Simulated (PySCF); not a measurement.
An unknown gives this computed stick spectrum. Method used: TDDFT CAM-B3LYP/def2-SVPD, vertical, gas phase, core orbitals frozen in the response in PySCF. Geometries: GFN2-xTB, one conformer each.

```json
{"state": "S1", "E (eV)": "4.50", "λ (nm)": "275.4", "f": "0.0000"}
{"state": "S2", "E (eV)": "4.79", "λ (nm)": "258.9", "f": "0.194"}
{"state": "S3", "E (eV)": "5.14", "λ (nm)": "241.1", "f": "0.0000"}
{"state": "S4", "E (eV)": "5.70", "λ (nm)": "217.3", "f": "0.032"}
{"state": "S5", "E (eV)": "6.11", "λ (nm)": "203.0", "f": "0.0006"}
{"state": "S6", "E (eV)": "6.35", "λ (nm)": "195.4", "f": "0.0001"}
{"state": "S7", "E (eV)": "6.44", "λ (nm)": "192.5", "f": "0.188"}
{"state": "S8", "E (eV)": "6.74", "λ (nm)": "183.9", "f": "0.0001"}
```

Triplets computed (Tamm–Dancoff): 3.46, 4.20, 4.37 eV.

Orbital energies (eV): HOMO-3 -10.80, HOMO-2 -9.49, HOMO-1 -8.84, HOMO -8.03, LUMO -0.31, LUMO+1 0.17, LUMO+2 0.81.

Question: Which structure fits? All have the formula C7H4N2.
A. `N#CC/C=C1C=C/1C#N`
B. `N#CC/C=C1C=C\1C#N`
C. `N#CC#Cc1cc[nH]c1`

Answer: C. Its S1, at 4.50 eV, is the highest among the candidates; the nearest of the others has S1 at 3.82 eV. S1 is HOMO→LUMO+1 (79%), HOMO-1→LUMO+1 (12%). Löwdin shares by element: HOMO carbon 64% or more (atoms not listed hold the other 36%); LUMO carbon 48% or more, nitrogen 15% or more (atoms not listed hold the other 37%). At the same level the other candidates give, for their lowest levels:
- `N#CC/C=C1C=C\1C#N`: 3.82 eV (f 0.081); 5.16 eV (f 0.000); 5.86 eV (f 0.001); 6.34 eV (f 0.010); 6.49 eV (f 0.003); T1 2.59 eV; HOMO -8.47, LUMO -1.70 eV
- `N#CC/C=C1C=C/1C#N`: 3.81 eV (f 0.069); 5.15 eV (f 0.000); 5.81 eV (f 0.001); 6.40 eV (f 0.009); 6.47 eV (f 0.005); T1 2.58 eV; HOMO -8.47, LUMO -1.71 eV

Timing: 3 timed runs behind this (TDDFT CAM-B3LYP/def2-SVPD; inputs of 13 atoms) took 40 to 69 s of wall time each, on one thread of Arm Neoverse N1 or Arm Neoverse V2. The hosts were shared, so the times are rough.
